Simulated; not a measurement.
All-electron atom: the einsteinium ion Es44+ in [Kr] 4d10 4f9.

All-electron calculation, scalar-relativistic Kohn-Sham, exchange-only LDA, spin-polarised, spherical densities, point nucleus; open shells are filled with parallel spins first (spin-orbit coupling, left out, can overturn this in heavy ions). Program: a radial shooting solver on a logarithmic mesh with Libxc functionals.

Energy parts (hartree):
total: -32658.7388
kinetic: 40119.8436
electron-nucleus: -80423.2896
Hartree: 8087.9344
exchange: -443.2272

Orbitals (lengths in bohr, moments of r in powers of bohr):
| orbital | occ. | eigenvalue (hartree) | <r^4> |
|---|---|---|---|
| 1s down | 1 | -5184.571 | 1.303e-07 |
| 1s up | 1 | -5184.571 | 1.303e-07 |
| 2s up | 1 | -1050.727 | 0.00001717 |
| 2s down | 1 | -1050.709 | 0.00001716 |
| 2p up | 3 | -859.4813 | 0.00001705 |
| 2p down | 3 | -859.4631 | 0.00001705 |
| 3s up | 1 | -319.0307 | 0.0005968 |
| 3s down | 1 | -318.7248 | 0.0005955 |
| 3p up | 3 | -266.7708 | 0.0007547 |
| 3p down | 3 | -266.4401 | 0.0007528 |
| 3d up | 5 | -227.1376 | 0.0005840 |
| 3d down | 5 | -226.8725 | 0.0005818 |
| 4s up | 1 | -128.0761 | 0.01042 |
| 4s down | 1 | -127.6406 | 0.01045 |
| 4p up | 3 | -110.3322 | 0.01433 |
| 4p down | 3 | -109.9314 | 0.01440 |
| 4d up | 5 | -94.92370 | 0.01608 |
| 4d down | 5 | -94.52823 | 0.01618 |
| 4f up | 7 | -80.09439 | 0.01335 |
| 4f down | 2 | -79.63426 | 0.01350 |
| 5s up | 0 | -67.31120 | 0.1063 |
| 5s down | 0 | -67.10254 | 0.1070 |
| 5p up | 0 | -60.08064 | 0.1442 |
| 5p down | 0 | -59.89675 | 0.1453 |

The highest occupied level is 4f down at -2167.0 eV. Spin moment in Bohr magnetons: 5. The density falls to 0.001 e/bohr^3 at r = 0.92 bohr. Summed over all electrons, <r^2> = 3.018 bohr^2, which gives a Langevin (diamagnetic) susceptibility term of -2.39 x 10^-6 cm^3/mol. For comparison, the ionisation energy in NIST's Atomic Spectra Database is 2130 eV (theoretical). In exact Kohn-Sham theory the highest level is minus the ionisation energy, but local and semilocal functionals leave it too shallow, through self-interaction and a potential that decays too fast; potentials with the right tail come closer.

The calculation behind this took 0.26 s on one thread (processor not recorded).
